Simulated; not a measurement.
Compare A (`C1[O][GeH2][SiH2]1`) with its isomer B (`[SiH3][GeH]1[CH2][O]1`).

Gas-phase electronic energies from the program, PBE0-D4/def2-TZVP geometries. CBS: MP2 limit from def2 TZ/QZ plus the TZ coupled-cluster correction, frozen cores. Functionals use def2-TZVPP. B3LYP here is the variant with VWN-RPA as its local correlation; programs differ in this. For Ge outer-core shells are correlated without core-valence functions, which leaves a few kJ/mol of doubt a bond. Scalar relativity is left out up to krypton.

(1) Which is lower in electronic energy at CCSD(T)/CBS, and by how much? (Estimate.)

(2) Give E(B) − E(A) in kJ/mol with CCSD(T)/def2-TZVPP, PBE-D4, ωB97M-V, r2SCAN-D4, B3LYP-D4, PBE0-D4, B2PLYP. (Estimate.)

Largest T1 diagnostic: 0.015.

## Answers

(1) The program gave: A, by 59.1 kJ/mol.

(2) Computed: CCSD(T)/def2-TZVPP 61.1, PBE-D4 55.0, ωB97M-V 69.5, r2SCAN-D4 57.1, B3LYP-D4 62.2, PBE0-D4 65.9, B2PLYP 59.7. None reverses the order clearly.

In def2-TZVPP, CCSD(T) changes the Hartree–Fock value by −21.9 kJ/mol (the triples alone add −4.7 kJ/mol) and MP2 changes it by −23.8 kJ/mol. The D4 term adds +3.4 kJ/mol with B3LYP and +1.6 kJ/mol with PBE0; it sums over pairs of atoms, weighted by their polarisabilities, and B3LYP, whose exchange is more repulsive, gets the larger term.

Wall times of runs on species here (10 atoms): PBE-D4/def2-TZVPP single point (2 runs), 1.3 to 2.1 s each; B3LYP-D4/def2-TZVPP single point (2 runs), 2.5 to 4.2 s each; wB97M-V/def2-TZVPP single point (2 runs), 5.5 to 9.5 s each; PBE0-D4/def2-TZVP vibrational analysis, 73 s. They ran on 4 threads of Arm Neoverse V2 or Intel Xeon 6975P-C. The hosts were shared, and the program was a development build.
